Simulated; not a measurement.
Cost and result for the atomization energy of `C=[CH][Zn][SiH3]` (10 atoms, 9 bonds).

Cartesian coordinates in Å:
```
C 0.7650 1.5909 -1.9006
C -0.3479 1.1641 -1.3021
Zn -0.3559 -0.1093 0.1605
Si -0.3253 -1.6688 1.9476
H 0.7498 2.3070 -2.7213
H 1.7562 1.2515 -1.6078
H -1.2839 1.5756 -1.6826
H 0.2617 -1.0876 3.1899
H -1.6965 -2.1408 2.2986
H 0.4769 -2.8827 1.6178
```

Charge 0, multiplicity 1. For Zn the d shell is correlated and the shells below it are frozen. Scalar relativity is left out up to krypton. The geometry is a stationary point of PBE0-D4/def2-TZVP. It is one conformer, not always the lowest. Program: an electronic-structure code. All runs use 4 threads of an AMD EPYC 7R43 on a shared host. Times are those of one run each, without the atoms' runs, and a repeat can differ threefold. Electronic energies, without spin–orbit coupling; frozen cores. CCSD(T)/CBS adds CCSD(T) − MP2 in def2-TZVPP to the MP2 limit, and its time is that of the two runs behind it. T1 = 0.014. With those shells the extrapolation isn't a true limit. HSE06 is the plane-wave form, built on full-range PBE exchange.

CCSD(T)/CBS is a level of theory with its own doubt, some kJ/mol a heavy atom from the limit and from the frozen cores, so smaller differences don't rank the functionals.

```tsv
level	functions	wall time
LDA (SPW92)/def2-TZVPP	252	1.1 s
BLYP-D4/def2-TZVPP	252	1.5 s
PBE-D4/def2-TZVPP (with forces)	252	1.9 s
BHLYP-D4/def2-TZVPP	252	2.9 s
HSE06-D4/def2-TZVPP	252	3 s
CCSD(T)/def2-SVP	107	3.8 s
B2PLYP/def2-TZVPP	252	4.7 s
PBE-QIDH/def2-TZVPP	252	4.7 s
B97M-V/def2-TZVPP	252	6.5 s
ωB97M-V/def2-TZVPP (with forces)	252	9 s
MP2/def2-QZVPP	464	16 s
CCSD(T)/def2-TZVPP	252	93 s
CCSD(T)/CBS(def2)	–	110 s
```

(1) What atomization energy does each give, and how far from CCSD(T)/CBS? (Estimate.)

## Answers

(1) The program gave:
| level | atomization (kJ/mol) | difference from CCSD(T)/CBS | per bond |
| --- | --- | --- | --- |
| LDA (SPW92)/def2-TZVPP | 3624.6 | 411.6 | 45.7 |
| BLYP-D4/def2-TZVPP | 3183.1 | -29.9 | -3.3 |
| PBE-D4/def2-TZVPP (with forces) | 3249.4 | 36.4 | 4.0 |
| BHLYP-D4/def2-TZVPP | 3146.0 | -67.0 | -7.4 |
| HSE06-D4/def2-TZVPP | 3220.9 | 7.9 | 0.9 |
| CCSD(T)/def2-SVP | 3059.6 | -153.4 | -17.0 |
| B2PLYP/def2-TZVPP | 3177.8 | -35.2 | -3.9 |
| PBE-QIDH/def2-TZVPP | 3206.4 | -6.6 | -0.7 |
| B97M-V/def2-TZVPP | 3221.0 | 8.0 | 0.9 |
| ωB97M-V/def2-TZVPP (with forces) | 3223.2 | 10.2 | 1.1 |
| MP2/def2-QZVPP | 3206.3 | -6.7 | -0.7 |
| CCSD(T)/def2-TZVPP | 3140.8 | -72.2 | -8.0 |
| CCSD(T)/CBS(def2) | 3213.0 | 0.0 | 0.0 |

From PBE to PBE0 (25 % exact exchange), in def2-TZVPP and without D4, the atomization energy moves by −27.6 kJ/mol: exact exchange takes away binding that semilocal exchange gives to molecules. In def2-TZVPP, CCSD(T) changes the Hartree–Fock value by +733.9 kJ/mol (the triples alone add +42.7 kJ/mol) and MP2 changes it by +756.2 kJ/mol; breaking electron pairs costs correlation energy, which Hartree–Fock lacks. At CCSD(T), def2-SVP lies −153.4 kJ/mol from the extrapolated value and def2-TZVPP −72.2 kJ/mol: correlation converges slowly with the basis, and small sets miss more of it in the bonded molecule than in its fragments.
